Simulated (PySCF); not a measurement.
AlMe2(hfac), C7H7AlF6O2.
SMILES: `[CH3][Al]1([CH3])[O]C(=CC(=[O]->1)C(F)(F)F)C(F)(F)F`

Computed with TDDFT CAM-B3LYP/def2-SVPD, vertical, gas phase, core orbitals frozen in the response in PySCF 2.14.0, density-fitted response routines. One conformer (not necessarily the lowest) at the PBE0-D3(BJ)/def2-SVP geometry, without solvent, vibrations or thermal averaging. The geometry optimisation had not met its thresholds, so the values belong to a structure short of the stationary point.

Lowest singlets, with some entries withheld (?).

```tsv
state	ν̃ (cm⁻¹)	f	main configurations (H = HOMO, L = LUMO)
S1	30510	0.033	H→L (98%)
S2	36420	0.0009	H-3→L (97%)
S3	40170	0.209	H-1→L (97%)
S4	42400	0.0000	H-2→L (81%), H-8→L (14%)
S5	49220	0.0000	H-8→L (65%), H-2→L (18%), H-7→L (11%)
S6	54920	0.067	H→L+1 (88%)
S7	59080	0.012	H-5→L (98%)
S8	59810	0.014	H-4→L (94%)
S9	?	0.0019	H→L+6 (33%), H→L+4 (21%), H-6→L (14%)
S10	?	0.0018	H-6→L (58%), H→L+6 (11%), H-7→L (11%)
S11	?	0.085	H→L+2 (44%), H-1→L+1 (25%), H→L+7 (16%)
S12	?	0.0038	H-7→L (65%), H-6→L (22%), H-8→L (8%)
S13	?	0.225	H→L+3 (71%), H→L+5 (12%)
S14	?	0.0006	H→L+5 (46%), H-2→L+1 (19%), H→L+3 (13%)
S15	?	0.0042	H-11→L (88%)
```

Problem. What stands in place of each question mark?

Solution. 
- S9: ν̃ = 60590 cm⁻¹
- S10: ν̃ = 60830 cm⁻¹
- S11: ν̃ = 61210 cm⁻¹
- S12: ν̃ = 61410 cm⁻¹
- S13: ν̃ = 61490 cm⁻¹
- S14: ν̃ = 64320 cm⁻¹
- S15: ν̃ = 65260 cm⁻¹

Problem. Where do the lowest triplets lie (Tamm–Dancoff)?

Solution. T1 2.65 eV, H-1→L (55%), H→L (44%); T2 4.17 eV, H-3→L (95%); T3 4.19 eV, H→L (54%), H-1→L (43%); T4 5.08 eV, H-2→L (65%), H-8→L (26%). E(S1) − E(T1) = +1.14 eV.

Problem. How far apart are S6 and S11, in eV and cm⁻¹?

Solution. 7.589 − 6.809 = 0.780 eV, or about 6300 cm⁻¹.

Problem. What is the mean static polarisability from the same response equations?

Solution. 118.8 au (17.61 Å³), with principal values 100.9, 125.0 and 130.7 au.

On 2 threads of an AMD EPYC 9R45, no GPU, shared host with 96 logical CPUs at a one-minute load of 98, this took 2.5 min wall, 5.5 min CPU (with the writing of density and orbital grids) and 3.3 GiB of memory at its peak.
